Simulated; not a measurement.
Reactions of `NC[NH][GaH][Cl]`.

Program: an electronic-structure code. Geometries: PBE0-D4/def2-TZVP. ΔE: electronic, gas phase. CCSD(T)/CBS adds triple-zeta CCSD(T) − MP2 to the extrapolated MP2 energy (def2 sets, frozen cores). This one scheme is used for every species, atoms too. DFT in def2-TZVPP. Open shells (•) are unrestricted, without spin–orbit coupling. Spin–orbit coupling would lower the free atoms: a little for C, Cl; clearly for Ga. For Br, Ga, Se outer-core shells are correlated without core-valence functions, so the limit isn't a true one: a few kJ/mol of doubt a bond, and 10 to 20 or more in all where bonds break to atoms. Scalar relativity is left out up to krypton. One conformer a species, not always the lowest.

```tsv
reaction	B2PLYP (kcal/mol)	CCSD(T)/CBS(def2) (kcal/mol)
`NC[NH][GaH][Cl]` → C• + Cl• + Ga• + 6 H• + 2 N•	865.3	877.7
`NC[NH][GaH][Cl]` + H₂S → `[SH][GaH][Cl]` + `NCN`	-9.7	-9.0
`NC[NH][GaH][Cl]` + `C[SeH]` → `C[Se][GaH][Cl]` + `NCN`	-12.9	-13.2
`NC[NH][GaH][Cl]` + HBr → `[Cl][GaH][Br]` + `NCN`	-18.3	-17.1
`NC[NH][GaH][Cl]` + H₂ → `[Cl][GaH2]` + `NCN`	8.0	9.9
`NC[NH][GaH][Cl]` + CH₃SH → `C[S][GaH][Cl]` + `NCN`	-9.2	-9.3
```

Largest T1 diagnostic: 0.013, for Ga•.

Wall times of runs on species here: PBE0-D4/def2-TZVP vibrational analysis (11 runs), 0.15 s to 2.1 min each. They ran on 2 to 4 threads of various AMD EPYC, Arm Neoverse and Intel Xeon processors (where recorded), plus one NVIDIA H100 GPU for one of the runs. Some shared hosts and GPUs; development build.
